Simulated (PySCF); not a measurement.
Order these species by their calculated properties.

Species are written as SMILES; each is one conformer at its optimised geometry, gas phase, non-relativistic unless stated. Electronic properties by PySCF.

The conformers computed, where there is a choice (atom-mapped SMILES and torsion angles):
- `[F:1][CH2:2]/[CH:3]=[CH:4]\[O:5][SiH3:6]`: F1–C2–C3–C4 125°, C3–C4–O5–Si6 -161°
- `[CH3:1][P@:2](=[O:3])([CH2:4][SiH3:5])[C:6]([F:7])([F:8])[F:9]`: C1–P2–C4–Si5 160°, C1–P2–C6–F7 -62°
- `[CH2:1]=[C:2]([CH2:3][F:4])[SiH2:5][OH:6]`: C1–C2–C3–F4 -146°, C1–C2–Si5–O6 118°, H–O6–Si5–C2 41°
- `[CH3:1][O:2][C@@:3]1([F:4])[CH2:5][SiH2:6]1`: C1–O2–C3–F4 -67°
- `[CH3:1][O:2][C:3]1=[CH:4][CH:5]=[CH:6][BH:7][CH:8]=[CH:9]1`: C1–O2–C3–C4 0°
- `[N:1]#[C:2][C@@H:3]1[C@@H:4]([F:5])[O:6][C@@H:7]1[C:8]([F:9])([F:10])[F:11]`: O6–C7–C8–F9 -55°

Question: Rank by smallest rotational constant, lowest first (PBE0-D3(BJ)/def2-SVP).
A. `C[P@](=O)(C[SiH3])C(F)(F)F`
B. `C#C[Si](Cl)(Cl)C#C`
C. `FC/C=C\O[SiH3]`
D. `O[SiH2]C(CF)=C`
E. `CO[C@@]1(F)C[SiH2]1`
F. `COC1=CC=CBC=C1`
G. `N#C[C@@H]1[C@@H](F)O[C@@H]1C(F)(F)F`

Answer: G (0.702 GHz), A (0.764 GHz), F (0.897 GHz), C (1.012 GHz), B (1.169 GHz), D (1.627 GHz), E (1.886 GHz).

Q: Give the two extremes of that set in cm⁻¹.

A: `N#C[C@@H]1[C@@H](F)O[C@@H]1C(F)(F)F`: 0.0234 cm⁻¹; `CO[C@@]1(F)C[SiH2]1`: 0.0629 cm⁻¹.

Question: Rank by static isotropic polarisability, lowest first (CAM-B3LYP/def2-SVPD at PBE0-D3(BJ)/def2-SVP geometries).
A. `COC1=CC=CBC=C1`
B. `C([P@@](C(F)(F)F)(=O)C)[SiH3]`
C. `C=C(CF)[SiH2]O`
D. `C[CH2][Al]([CH2]C)[N]=C=O`
E. `N#C[C@@H]1[C@@H](F)O[C@@H]1C(F)(F)F`
F. `CO[C@@]1(F)C[SiH2]1`

Answer: E (65.7 au), C (67.7 au), F (69.6 au), B (91.5 au), D (94.5 au), A (107.9 au).

Q: By how much do the two ends of that ranking differ?

A: By 42.2 au, between `COC1=CC=CBC=C1` and `N#C[C@@H]1[C@@H](F)O[C@@H]1C(F)(F)F`.

Question: Rank by HOMO energy, highest first (CAM-B3LYP/def2-SVPD at PBE0-D3(BJ)/def2-SVP geometries).
A. `C[CH2][Al]([CH2]C)[N]=C=O`
B. `CO[C@@]1(F)C[SiH2]1`
C. `O[SiH2]C(=C)CF`
D. `COC1=CC=CBC=C1`

Answer: D (-7.75 eV), B (-8.42 eV), A (-8.71 eV), C (-9.46 eV).

Q: By how much do the two ends of that ranking differ?

A: By 1.71 eV, between `COC1=CC=CBC=C1` and `C=C(CF)[SiH2]O`.

Question: Rank by dipole moment, highest first (CAM-B3LYP/def2-SVPD at PBE0-D3(BJ)/def2-SVP geometries).
A. `N#C[C@@H]1[C@@H](F)O[C@@H]1C(F)(F)F`
B. `COC1=CC=CBC=C1`
C. `C[P@](=O)(C[SiH3])C(F)(F)F`
D. `FC/C=C\O[SiH3]`
E. `CO[C@@]1(F)C[SiH2]1`

Answer: C (4.37 D), B (3.58 D), D (2.84 D), A (2.62 D), E (1.82 D).

Question: Rank by electronic spatial extent ⟨r²⟩ about the centre of nuclear charge, highest first (CAM-B3LYP/def2-SVPD at PBE0-D3(BJ)/def2-SVP geometries).
A. `N#C[C@@H]1[C@@H](F)O[C@@H]1C(F)(F)F`
B. `C=C(CF)[SiH2]O`
C. `FC/C=C\O[SiH3]`
D. `CO[C@@]1(F)C[SiH2]1`
E. `C[P@](=O)(C[SiH3])C(F)(F)F`
F. `COC1=CC=CBC=C1`

Answer: E (1637 bohr²), A (1516 bohr²), F (1282 bohr²), C (1101 bohr²), B (763 bohr²), D (721 bohr²).

Question: Rank by lowest triplet excitation (Tamm–Dancoff), highest first (TDA CAM-B3LYP/def2-SVPD at PBE0-D3(BJ)/def2-SVP geometries).
A. `C[P@](=O)(C[SiH3])C(F)(F)F`
B. `FC/C=C\O[SiH3]`
C. `COC1=CC=CBC=C1`
D. `CO[C@@]1(F)C[SiH2]1`

Answer: A (7.10 eV), D (4.95 eV), B (4.12 eV), C (2.80 eV).

Wall-clock times: TDDFT CAM-B3LYP/def2-SVPD (7 runs, 13 to 18 atoms), 1.7 to 8.5 min each; PBE0-D3(BJ)/def2-SVP geometry optimisation (7 runs, 9 to 18 atoms), 32 s to 5 min each. They ran on one thread of various Arm Neoverse and Intel Xeon processors. Each time covers all that its run computed. The hosts were shared with other jobs, which can slow a run.
